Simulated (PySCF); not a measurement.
## From computed data to an observable: oscillator strength and radiative lifetime

Al2(mu-OMe)2(Cl)4 (C2H6Al2Cl4O2), SMILES [Cl][Al]([Cl])[O]C.C[O][Al]([Cl])[Cl] (of the two monomers; the molecule is their bridged dimer), neutral, multiplicity 1.

Geometry: r2SCAN-D4/def2-SVP. The isomer is the one that the SMILES or the coordinates give; other isomers of the formula were not compared. One conformer was computed; it need not be the lowest.

TDA-LC-ωPBE/def2-SVP (PySCF) puts the first singlet state with f over 0.02 at 8.60 eV (vertical), with the transition dipole (-0.178, -0.421, 0.000) in atomic units.

Problem. Find the oscillator strength, the wavelength and the radiative lifetime that this transition would have in vacuum if emission retraced absorption.

Solution. 
|μ|² = 0.2089 au, so |μ| = 1.16 D. ΔE = 8.60/27.211 = 0.3160 hartree. f = (2/3) ΔE |μ|² = 0.044 (the program prints 0.044).
λ = 1239.84/8.60 = 144 nm; ν = 69364 cm⁻¹.
Einstein's coefficient A = 0.6670 ν² f s⁻¹ (ν in cm⁻¹) = 1.4e8 s⁻¹, so τ = 1/A = 7.1 ns. This state is S1. The figure is the radiative limit of this one transition; relaxation, internal conversion, crossing to triplets and a medium change what is measured.
